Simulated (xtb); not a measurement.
xtb input:

```bash
xtb mol.xyz --gfn 1 --sp --chrg 1 --uhf 1
```
mol.xyz:
```
3

C      0.01856678     0.00586762     0.50929403
Cl     0.82549883    -1.21861678    -0.10606132
Cl    -0.83205181     1.21654586    -0.07368951
```

**Question.** Predict the final energy.

**Answer.** -10.00605 Eh (GFN1-xTB).
